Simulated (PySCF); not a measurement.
## How the electrostatic solvation energy scales with the dielectric constant

System: Cl$_{3}$Si, charge +1, singlet, at a GFN2-xTB geometry (a state made from the parent by changing its charge). Level: PBE/cc-pVDZ (PySCF). Sums are taken with unrounded values, so a last digit can differ.

IEF-PCM at a fixed geometry gives E(solvent) - E(gas) = -54.22 kcal/mol in acetonitrile (ε = 35.688). Other solvents: methanol (ε = 32.613), chloroform (ε = 4.7113), n-hexane (ε = 1.8819).

Estimate the other solvents by scaling with f(ε) = 1 - 1/ε (Born, for a charge).

f = 0.9720 for acetonitrile; each estimate is -54.22 × f(ε)/0.9720.
| solvent | f(ε) | estimate (kcal/mol) | IEF-PCM run (kcal/mol) |
|---|---|---|---|
| methanol | 0.9693 | -54.07 | -54.07 |
| chloroform | 0.7877 | -43.94 | -43.84 |
| n-hexane | 0.4686 | -26.14 | -25.99 |
A sphere with this energy has the Born radius q²f/(2|ΔE|) = 2.98 Å. Cavity and dispersion terms are in neither column.
